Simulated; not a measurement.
The indium ion In10+, configuration [Ar] 3d10 4s1 4p6 4d4 (not the ground configuration).

Method: scalar-relativistic Kohn-Sham, BLYP, spin-polarised, spherical densities, finite nucleus; open shells are filled with parallel spins first (spin-orbit coupling, left out, can overturn this in heavy ions); Fermi nuclear charge, rms radius 4.6156 fm; computed with a radial shooting solver on a logarithmic mesh with Libxc functionals.

Energy parts (hartree):
part                        energy
total                  -5846.87588
kinetic                 6095.65407
electron-nucleus      -13850.73535
Hartree                 2061.51593
exchange-correlation    -153.31054

Orbitals (lengths in bohr, moments of r in powers of bohr; r(90%) holds 90 % of the orbital's charge):
| orbital | occ. | eigenvalue (hartree) | r(90%) |
|---|---|---|---|
| 1s up | 1 | -1027.578 | 0.0534 |
| 1s down | 1 | -1027.564 | 0.0534 |
| 2s up | 1 | -160.2672 | 0.198 |
| 2s down | 1 | -160.2047 | 0.198 |
| 2p up | 3 | -144.6381 | 0.183 |
| 2p down | 3 | -144.5876 | 0.182 |
| 3s up | 1 | -36.30099 | 0.512 |
| 3s down | 1 | -36.25956 | 0.511 |
| 3p up | 3 | -31.18587 | 0.520 |
| 3p down | 3 | -31.14016 | 0.520 |
| 3d up | 5 | -23.26701 | 0.509 |
| 3d down | 5 | -23.20518 | 0.508 |
| 4s up | 1 | -11.21257 | 1.15 |
| 4s down | 0 | -10.95873 | 1.15 |
| 4p up | 3 | -9.57473 | 1.23 |
| 4p down | 3 | -9.32335 | 1.23 |
| 4d up | 4 | -7.09970 | 1.38 |
| 4d down | 0 | -6.86239 | 1.40 |

The highest occupied level is 4d up at -193.19 eV. The configuration is held as typed, so some empty levels lie below it. The density falls to 0.001 e/bohr^3 at r = 2.19 bohr. Summed over all electrons, <r^2> = 12.13 bohr^2, which gives a Langevin (diamagnetic) susceptibility term of -9.61 x 10^-6 cm^3/mol.

The calculation behind this took 0.18 s on one thread (processor not recorded).
